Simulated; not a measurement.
Values are calculated unless marked as measured or tabulated.
The actinium ion Ac72+, 17 electrons, occupied as [Ne] 3s2 3p5. Level of theory: scalar-relativistic Kohn-Sham, BLYP, spin-polarised, spherical densities, finite nucleus; open shells are filled with parallel spins first (spin-orbit coupling, left out, can overturn this in heavy ions); Fermi nuclear charge, rms radius 5.6697 fm (a radial shooting solver on a logarithmic mesh with Libxc functionals). Some entries of the table are withheld. Estimate them.

| orbital | occ. | eigenvalue (hartree) | <r> (bohr) |
|---|---|---|---|
| 1s up | 1 | -4161.613 | 0.01433 |
| 1s down | 1 | -4161.440 | 0.01433 |
| 2s up | 1 | -948.4617 | (1) |
| 2s down | 1 | -948.3447 | (2) |
| 2p up | 3 | -833.4536 | 0.05501 |
| 2p down | 3 | -833.2869 | 0.05501 |
| 3s up | 1 | -375.2713 | 0.1460 |
| 3s down | 1 | -374.8223 | 0.1461 |
| 3p up | 3 | (3) | 0.1467 |
| 3p down | 2 | (4) | 0.1467 |

Answer. 
(1) 2s up <r> (bohr): 0.05971
(2) 2s down <r> (bohr): 0.05971
(3) 3p up eigenvalue (hartree): -342.0952
(4) 3p down eigenvalue (hartree): -341.6481

The run behind this needed 0.1 s on one thread (processor not recorded).
